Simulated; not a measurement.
Species: the actinium ion Ac13+. Configuration: [Xe] 4f14 5d8. All-electron calculation, scalar-relativistic Kohn-Sham, PBE, spin-unpolarised, spherical densities, point nucleus. Program: a radial shooting solver on a logarithmic mesh with Libxc functionals.

Normalised radial functions P(r) = r R(r), r in bohr:

| r | 4p | 5s | 6s |
|---|---|---|---|
| 0.0005648 | 0.0038 | 0.0906 | 0.0492 |
| 0.0007532 | 0.0060 | 0.1104 | 0.0600 |
| 0.001005 | 0.0096 | 0.1336 | 0.0726 |
| 0.001329 | 0.0150 | 0.1594 | 0.0866 |
| 0.001773 | 0.0238 | 0.1885 | 0.1024 |
| 0.002365 | 0.0377 | 0.2190 | 0.1190 |
| 0.003154 | 0.0594 | 0.2478 | 0.1346 |
| 0.004173 | 0.0918 | 0.2696 | 0.1464 |
| 0.005566 | 0.1419 | 0.2781 | 0.1510 |
| 0.007423 | 0.2156 | 0.2620 | 0.1423 |
| 0.009901 | 0.3190 | 0.2088 | 0.1133 |
| 0.01321 | 0.4542 | 0.1070 | 0.0579 |
| 0.01747 | 0.6066 | -0.0401 | -0.0221 |
| 0.0233 | 0.7517 | -0.2213 | -0.1205 |
| 0.03108 | 0.8148 | -0.3768 | -0.2048 |
| 0.04146 | 0.6909 | -0.4126 | -0.2235 |
| 0.05485 | 0.3006 | -0.2442 | -0.1308 |
| 0.07316 | -0.3539 | 0.1354 | 0.0764 |
| 0.09758 | -0.9917 | 0.5193 | 0.2831 |
| 0.1301 | -1.1071 | 0.5357 | 0.2842 |
| 0.1736 | -0.3381 | -0.0114 | -0.0228 |
| 0.2297 | 0.9481 | -0.6979 | -0.3868 |
| 0.3063 | 1.8746 | -0.7490 | -0.3616 |
| 0.4086 | 1.7514 | 0.1489 | 0.1831 |
| 0.5449 | 0.9661 | 1.1930 | 0.6413 |
| 0.721 | 0.3248 | 1.4276 | 0.3440 |
| 0.9616 | 0.0573 | 0.8923 | -0.5399 |
| 1.283 | 0.0047 | 0.3048 | -1.0708 |
| 1.711 | 0.0001 | 0.0525 | -0.8067 |
| 2.282 | 0.0000 | 0.0038 | -0.2874 |
| 3.019 | 0.0000 | 0.0001 | -0.0468 |
| 4.026 | 0.0000 | 0.0000 | -0.0026 |

4p: eigenvalue -1141.3 eV, 2 radial nodes at r = 0.0632, 0.188 bohr, <r> = 0.362 bohr, 90 % of the charge inside 0.523 bohr. 5s: eigenvalue -462.68 eV, 4 radial nodes at r = 0.0163, 0.0668, 0.173, 0.394 bohr, <r> = 0.705 bohr, 90 % of the charge inside 0.992 bohr. 6s (empty): eigenvalue -209.20 eV, 5 radial nodes at r = 0.0163, 0.0665, 0.171, 0.376, 0.813 bohr, <r> = 1.36 bohr, 90 % of the charge inside 1.88 bohr.

Time and hardware: the run behind this took 0.23 s of wall time on one thread (processor not recorded).
